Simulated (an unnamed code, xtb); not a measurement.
# Isomers of C4H2BrNO3 in order of energy

4 gas-phase structures of C4H2BrNO3, from a drawn sample of its isomers (lower ones may exist). Each was relaxed with GFN2-xTB:

A. `O=C(O)c1ncc(Br)o1`, a singlet
B. `O=C(O)c1oncc1Br`, a singlet
C. `O=C(O)c1coc(Br)n1`, a singlet
D. `O=C(O)c1cnoc1Br`, a singlet

Estimate their order in r2SCAN-D4/def2-SVP energy at these geometries, lowest first.

Calculated order at r2SCAN-D4/def2-SVP: C (0.000), A (0.103), D (1.036), B (1.153) eV.

Energies above the lowest of each column, in eV; the last columns are at B3LYP/def2-SVP geometries and were run for some of them only (a dash: not run or not comparable):

```tsv
structure	GFN2-xTB	HF/STO-3G	r2SCAN-D4/def2-SVP	B3LYP/def2-SVP	CCSD(T)/def2-SVP + ΔMP2/def2-TZVPP
C	0.000	0.000	0.000	0.000	0.000
A	0.145	0.084	0.103	0.131	0.153
D	1.135	0.506	1.036	1.057	0.959
B	1.243	0.674	1.153	–	–
```

Every level run on C puts it lowest or level with the lowest. Flexible structures stand in one conformer each, not always the lowest. Frequencies (GFN2-xTB) were run for A, C, D alone. ΔMP2 is the change of the MP2 energy from the smaller to the larger basis.

Over these structures GFN2-xTB departs from r2SCAN-D4/def2-SVP by 0.037 eV on average once a common shift is removed. The r2SCAN-D4/def2-SVP energy: about 2.9 s on a shared host (unnamed code, xtb 6.7.1).

Hardware for the timed run behind this: 4 threads of Arm Neoverse V1. The machine was shared with other jobs.
